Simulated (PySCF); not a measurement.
Isomers of C7H7N3, mass 133.064 u with the commonest isotopes. Theory: PBE0/pcSseg-1 in PySCF (dipole) on a GFN2-xTB geometry, gas phase. One conformer each, none proved a minimum here; rigid rotors.

Problem. Order these by rotational constant C, largest first.
A. `n1c(C)nnc(c1C#C)C`
B. `[CH:1]#[C:2][c:3]1[n:4][n:5]([CH:6]=[CH2:7])[n:8][c:9]1[CH3:10]` with N4–N5–C6–C7 0°
C. `Cc1nnn2ccccc12`
D. `n1cc2n(n1)cc(C)cc2`

Solution. C (903.7 MHz), D (849.4 MHz), A (781.3 MHz), B (717.6 MHz).

Problem. Order these by radius of gyration √(Σ m r²/M), smallest first.
A. `[CH2:1]=[CH:2][CH2:3][n:4]1[n:5][cH:6][cH:7][c:8]1[C:9]#[N:10]` with C1–C2–C3–N4 -114°, C2–C3–N4–N5 -100°
B. `c1(C#C)c(C)nnc(n1)C`
C. `[CH:1]#[C:2][c:3]1[n:4][n:5]([CH:6]=[CH2:7])[n:8][c:9]1[CH3:10]` with N4–N5–C6–C7 0°
D. `Cc1nnn2ccccc12`
E. `Cc1ccc2cnnn2c1`

Solution. D (2.053 Å), E (2.117 Å), A (2.158 Å), B (2.210 Å), C (2.303 Å).

Problem. Order these by out-of-plane moment Σ m c² = (Ia + Ib − Ic)/2, largest first.
A. `[CH2:1]=[CH:2][CH2:3][n:4]1[n:5][cH:6][cH:7][c:8]1[C:9]#[N:10]` with C1–C2–C3–N4 -114°, C2–C3–N4–N5 -100°
B. `Cc1ccc2cnnn2c1`
C. `C#Cc1nc(C)nnc1C`

Solution. A (26.35 u·Å²), C (3.32 u·Å²), B (1.56 u·Å²).

```tsv
SMILES	point group	Ia (u·Å²)	Ib (u·Å²)	Ic (u·Å²)	κ	μa (D)	μb (D)	μc (D)
C#Cc1nc(C)nnc1C	–	212.50	440.97	646.83	-0.54	2.63	1.35	0.20
Cc1nncc(C#N)c1C	Cs	217.47	423.04	634.26	-0.48	1.63	3.31	0.01
Cc1ccc2cnnn2c1	Cs	139.97	458.15	595.00	-0.82	4.74	2.37	0.00
C=CCn1nccc1C#N	C1	252.85	392.99	593.15	-0.24	0.73	1.82	0.21
Cc1nnn2ccccc12	Cs	176.21	386.16	559.24	-0.59	3.24	3.21	0.00
C#Cc1nn(C=C)nc1C	Cs	199.20	508.22	704.29	-0.70	0.50	0.59	0.00
```

Run times: 6 timed runs behind this (PBE0/pcSseg-1 NMR shielding; inputs of 17 atoms) took 36 s to 2.3 min of wall time each (median 55 s), on one thread of Arm Neoverse N1 (where recorded). Some hosts were shared with other jobs, which can slow a run.
